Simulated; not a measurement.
The numbers below are computed, except where a source is named.
Species: Si II. Configuration: [He] 2s2 2p5.5 3s2 3p1 4s0.5 (fractional occupations, a model configuration). Level of theory: non-relativistic Kohn-Sham, TPSS, spin-polarised, spherical densities, point nucleus; open shells are filled with parallel spins first; meta-GGA in the generalised Kohn-Sham scheme (a radial shooting solver on a logarithmic mesh with Libxc functionals).

Normalised radial functions P(r) = r R(r), r in bohr:

```
   r/bohr * 4s up (the largest magnitude, 0.503, reaches the edge; | marks zero)
  0.01571                             | *
    0.018                             | *
  0.02046                             |  *
  0.02344                             |  *
  0.02686                             |  *
  0.03077                             |  *
  0.03497                             |   *
  0.04007                             |   *
   0.0459                             |   *
  0.05259                             |   *
  0.06025                             |   *
  0.06848                             |   *
  0.07846                             |   *
  0.08989                             |  *
    0.103                             |  *
    0.118                             | *
   0.1341                             |*
   0.1536                             *
    0.176                           * |
   0.2017                          *  |
    0.231                        *    |
   0.2626                       *     |
   0.3008                      *      |
   0.3447                      *      |
   0.3949                      *      |
   0.4524                      *      |
   0.5142                        *    |
   0.5891                          *  |
   0.6749                             *
   0.7732                             |  *
   0.8858                             |     *
    1.007                             |        *
    1.153                             |           *
    1.322                             |            *
    1.514                             |            *
    1.735                             |          *
    1.971                             |      *
    2.259                             | *
    2.588                        *    |
    2.965                 *           |
     3.37           *                 |
     3.86      *                      |
    4.423   *                         |
    5.067  *                          |
    5.805    *                        |
    6.598        *                    |
    7.559              *              |
    8.661                   *         |
    9.922                       *     |
    11.37                          *  |
    12.92                            *|
     14.8                            *|
    16.96                             *
```

4s up: eigenvalue -5.737 eV, 3 radial nodes at r = 0.149, 0.686, 2.34 bohr, <r> = 5.31 bohr, 90 % of the charge inside 7.66 bohr.

Cost: the calculation behind this took 0.23 s of wall time on one thread (processor not recorded).
